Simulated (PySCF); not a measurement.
Constitutional and geometric isomers with formula C5H8. Gas-phase values, no solvent. One relaxed conformer stands for each flexible species; it need not be the lowest. Strings in code marks are SMILES. All members: neutral, multiplicity 1. Level: B3LYP-D3(BJ)/def2-TZVP (PySCF), beside PBE-D3(BJ)/def2-TZVP // B3LYP-D3(BJ)/def2-TZVP (PySCF) at the same geometries. B3LYP has the VWN-RPA correlation part, as in Gaussian.  Orbital energies are measured against the vacuum level.

| species | LUMO, PBE (eV) | LUMO, B3LYP-D3(BJ) (eV) |
|---|---|---|
| `C=C/C=C\C` (C–C–C–C torsion 180°) | -1.61 | -0.88 |
| `C=C/C=C/C` (C–C–C–C torsion 180°) | -1.55 | -0.81 |
| `CCC1C=C1` (C–C–C–C torsion 147°) | -0.97 | -0.15 |
| `CC1(C)C=C1` | -0.92 | -0.10 |
| `C=C1C[C@@H]1C` | -0.84 | withheld |
| `C=C1CCC1` | -0.77 | -0.02 |

Q: Fit y = a + b·x, y being the LUMO at the first level, to the 5 complete rows by least squares, with x = the PBE value in eV. Give a, b and the rms residual, and predict the withheld value.

A: Means of the 5 rows: x̄ = -1.164, ȳ = -0.392 eV. Σ(x − x̄)² = 0.60032 and Σ(x − x̄)(y − ȳ) = 0.64376, so b = 1.072 and a = ȳ − b·x̄ = 0.856 eV. The rms residual is 0.031 eV. At x = -0.84 the line gives -0.04 eV. The run for `C=C1C[C@@H]1C` gave -0.07 eV, so the line is off by 0.03 eV, within twice the rms residual.

Codes: PySCF.
